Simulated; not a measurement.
All-electron atom: Rn in [Rn].

All-electron calculation, Dirac Kohn-Sham, PBE, spin-unpolarised, spherical densities, finite nucleus; Fermi nuclear charge, rms radius 5.6915 fm. Program: a radial shooting solver on a logarithmic mesh with Libxc functionals.

Energy parts (hartree):
total: -23611.9894
kinetic: 27969.9541
electron-nucleus: -60152.6695
Hartree: 8994.9909
exchange-correlation: -424.2650

Orbitals (lengths in bohr, moments of r in powers of bohr; <r^-3> diverges for s and p1/2):
1s1/2: occ. 2; eigenvalue (hartree) -3614.482; small-component weight 1.09e-01
2s1/2: occ. 2; eigenvalue (hartree) -657.5920; small-component weight 2.53e-02
2p1/2: occ. 2; eigenvalue (hartree) -633.0428; small-component weight 2.55e-02
2p3/2: occ. 4; eigenvalue (hartree) -531.9664; <r^-3> 27700; small-component weight 2.21e-02
3s1/2: occ. 2; eigenvalue (hartree) -161.2441; small-component weight 8.60e-03
3p1/2: occ. 2; eigenvalue (hartree) -150.0244; small-component weight 8.56e-03
3p3/2: occ. 4; eigenvalue (hartree) -127.1642; <r^-3> 6674; small-component weight 7.57e-03
3d3/2: occ. 4; eigenvalue (hartree) -108.8204; <r^-3> 1178; small-component weight 7.46e-03
3d5/2: occ. 6; eigenvalue (hartree) -104.0337; <r^-3> 940.5; small-component weight 7.20e-03
4s1/2: occ. 2; eigenvalue (hartree) -38.42693; small-component weight 3.03e-03
4p1/2: occ. 2; eigenvalue (hartree) -33.46588; small-component weight 2.93e-03
4p3/2: occ. 4; eigenvalue (hartree) -27.72013; <r^-3> 1689; small-component weight 2.55e-03
4d3/2: occ. 4; eigenvalue (hartree) -19.65994; <r^-3> 274.6; small-component weight 2.34e-03
4d5/2: occ. 6; eigenvalue (hartree) -18.58932; <r^-3> 213.7; small-component weight 2.25e-03
4f5/2: occ. 6; eigenvalue (hartree) -8.06928; <r^-3> 49.65; small-component weight 1.90e-03
4f7/2: occ. 8; eigenvalue (hartree) -7.81055; <r^-3> 46.83; small-component weight 1.86e-03
5s1/2: occ. 2; eigenvalue (hartree) -7.36806; small-component weight 8.82e-04
5p1/2: occ. 2; eigenvalue (hartree) -5.56887; small-component weight 7.93e-04
5p3/2: occ. 4; eigenvalue (hartree) -4.36849; <r^-3> 349.6; small-component weight 6.69e-04
5d3/2: occ. 4; eigenvalue (hartree) -1.78543; <r^-3> 42.54; small-component weight 4.81e-04
5d5/2: occ. 6; eigenvalue (hartree) -1.62312; <r^-3> 32.47; small-component weight 4.54e-04
6s1/2: occ. 2; eigenvalue (hartree) -0.79667; small-component weight 1.67e-04
6p1/2: occ. 2; eigenvalue (hartree) -0.38005; small-component weight 1.15e-04
6p3/2: occ. 4; eigenvalue (hartree) -0.24955; <r^-3> 35.22; small-component weight 8.39e-05

The highest occupied level is 6p3/2 at -6.791 eV. Summed over all electrons, <r^2> = 76.47 bohr^2, which gives a Langevin (diamagnetic) susceptibility term of -60.6 x 10^-6 cm^3/mol. The density falls to 0.001 e/bohr^3 at r = 4.58 bohr.

Cost: the calculation behind this took 0.2 s on one thread (processor not recorded).
